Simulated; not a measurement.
`C=C[CH2][Al]([Cl])[Cl]` + CH₃OH → `C[O][Al]([Cl])[Cl]` + propene at 400 K and 1 bar (ligand exchange at the Al–C bond).

Gas-phase electronic energies from the program, PBE0-D4/def2-TZVP geometries. CBS: MP2 limit from def2 TZ/QZ plus the TZ coupled-cluster correction, frozen cores. This one scheme is used for every species. One conformer a species, not always the lowest.

```tsv
species	CCSD(T)/CBS energy (Eh)	H − E (kJ/mol)	S (J/(mol·K))
`C=C[CH2][Al]([Cl])[Cl]`	-1278.87133	229.5	420.2
CH₃OH	-115.61712	151.2	252.6
`C[O][Al]([Cl])[Cl]`	-1276.79096	151.9	399.2
`C=CC`	-117.74610	229.7	285.2
```

H − E and S are ideal-gas, rigid-rotor, harmonic terms from PBE0-D4/def2-TZVP, for one conformer and one mirror image of each species. 1 Eh = 2625.50 kJ/mol, R = 8.31446 J/(mol·K).

By hand: ΔE, ΔH, ΔS and ΔG.

ΔE = (-1276.79096) + (-117.74610) − (-1278.87133) − (-115.61712) = -0.04861 Eh = -127.6 kJ/mol. Δ(H − E) = 151.9 + 229.7 − 229.5 − 151.2 = 0.9, so ΔH = -126.7 kJ/mol. ΔS = 399.2 + 285.2 − 420.2 − 252.6 = 11.6 J/(mol·K). ΔG = -126.7 − 400 × (11.6)/1000 = -131.3 kJ/mol.

By hand: the equilibrium constant, and the temperature at which ΔG would vanish if ΔH and ΔS stayed fixed.

log₁₀ K = −ΔG/(RT ln 10) = 17.1. ΔH and −TΔS have one sign here, so there is no such temperature.

The number of gas molecules stays the same, so ΔS is small and ΔH decides. A doubt of 5 kJ/mol in ΔE shifts log₁₀ K by 0.7 here. Other conformers and mirror images would add mixing entropy, several J/(mol·K) or more a flexible species. These are equilibria of isolated gas molecules and say nothing of rates. Largest T1 diagnostic: 0.010 (customary marks: 0.02 for closed shells, 0.045 for open ones).

ΔS is within the doubt of such terms, so its sign, and with it that verdict, could turn.

Wall times of runs on species here (6 to 11 atoms): PBE0-D4/def2-TZVP relaxation (4 runs), 6 to 80 s each; PBE0-D4/def2-TZVP vibrational analysis (4 runs), 29 s to 5 min each. They ran on 2 to 4 threads of Arm Neoverse V1 (where recorded). Some hosts were shared, so the times are rough. The program was a development build.
